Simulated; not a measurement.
Ionisation ladder of mendelevium, from Md LXXXIX to Md CI. Each ion is in the ground configuration listed by NIST, and IE = E(next ion) - E(this ion), with E = 0 for the bare nucleus. All-electron calculation, scalar-relativistic Kohn-Sham, BLYP, spin-polarised, spherical densities, finite nucleus; open shells are filled with parallel spins first (spin-orbit coupling, left out, can overturn this in heavy ions); Fermi nuclear charge, rms radius 5.89 fm (estimated from 0.836 A^(1/3) + 0.57 fm). Program: a radial shooting solver on a logarithmic mesh with Libxc functionals.

species    configuration  E (hartree)  IE, Delta-SCF (eV)  -e(HOMO) (eV)     HOMO  <r> HOMO (bohr)  IE, NIST (eV)    kind  error (eV)
Md LXXXIX   [Ne] 3s2 3p1  -24189.7540             13501.1        13420.2    3p up            0.123          14800  theory     -1298.9
Md XC           [Ne] 3s2  -23693.5991             15294.8        15217.2       3s            0.120          15200  theory       +94.8
Md XCI          [Ne] 3s1  -23131.5258             15501.1        15421.4    3s up            0.119          15400  theory      +101.1
Md XCII             [Ne]  -22561.8709               32551          32329       2p           0.0467          31000  theory     +1551.2
Md XCIII    [He] 2s2 2p5  -21365.6363               33036          32815  2p down           0.0465          31500  theory     +1536.0
Md XCIV     [He] 2s2 2p4  -20151.5871               33512          33295  2p down           0.0463          32000  theory     +1511.7
Md XCV      [He] 2s2 2p3  -18920.0548               34151          33918    2p up           0.0460          32500  theory     +1650.6
Md XCVI     [He] 2s2 2p2  -17665.0433               34647          34415    2p up           0.0458          39500  theory     -4853.1
Md XCVII    [He] 2s2 2p1  -16391.7945               35133          34907    2p up           0.0456          40100  theory     -4966.6
Md XCVIII       [He] 2s2  -15100.6656               41150          40958       2s           0.0480          41000  theory      +149.9
Md XCIX         [He] 2s1  -13588.4343               41678          41478    2s up           0.0478          41548  theory      +130.1
Md C                [He]  -12056.7909              162918         162099       1s           0.0118         162066  theory      +851.8
Md CI                1s1   -6069.6707              165164         164338    1s up           0.0117         164764  theory      +400.2

Reference values: NIST Atomic Spectra Database (exp. = measured, semi-emp. = semi-empirical, theory = theoretical value adopted there). The ionisation energy per charge of the ion left behind rises most, in proportion, at Md C ([He]), from 420.99 to 1629.2 eV. Open shells are spherical and high-spin; term and fine-structure splittings are not resolved. Spin-orbit splitting is averaged out at the scalar-relativistic level.

Time and hardware: 13 timed runs behind this needed 0.03 to 0.12 s of wall time each (median 0.09 s), on one thread (processor not recorded).
